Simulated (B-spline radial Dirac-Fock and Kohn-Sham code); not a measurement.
**Binding energies of U in different valence configurations**

These are calculated numbers from a radial B-spline solver; the model is ΔSCF Dirac-Fock with Breit, self-energy and vacuum polarisation, finite nucleus, configuration average. No correlation.

Reference: the tabulated ground configuration [Rn] 5f3 6d1 7s2, with 2s 21770.0 eV, 3p1/2 5194.9 eV, 3d3/2 3735.8 eV, 4s 1454.8 eV, 4f7/2 386.3 eV, 6p1/2 34.01 eV, Kα1 98425.3 eV, Kβ1 111282.0 eV, Lα1 13612.8 eV, Lβ2 16424.0 eV.

Q: One of these configurations gives the following shifts from the reference, in eV: average energy +3.81, 2s -2.60, 3p1/2 -2.56, 3d3/2 -2.55, 4s -2.57, 4f7/2 -2.52, 6p1/2 -2.14, Kα1 +0.14, Kβ1 +0.11, Lα1 -0.03, Lβ2 -0.07. Which?
A. [Rn] 5f1 6d3 7s2
B. [Rn] 5f4 7s2
C. [Rn] 5f5 6d1
D. [Rn] 5f3 7s2 7p1
E. [Rn] 5f3 6d3
F. [Rn] 5f2 6d2 7s2
G. [Rn] 5f4 6d1 7s1
H. [Rn] 5f3 6d2 7s1

A: E. The others give [Rn] 5f4 6d1 7s1: 2s -6.00; [Rn] 5f3 7s2 7p1: 2s +2.85; [Rn] 5f4 7s2: 2s -4.79; [Rn] 5f3 6d2 7s1: 2s -1.45; [Rn] 5f1 6d3 7s2: 2s +10.75; [Rn] 5f2 6d2 7s2: 2s +5.21; [Rn] 5f5 6d1: 2s -10.24.
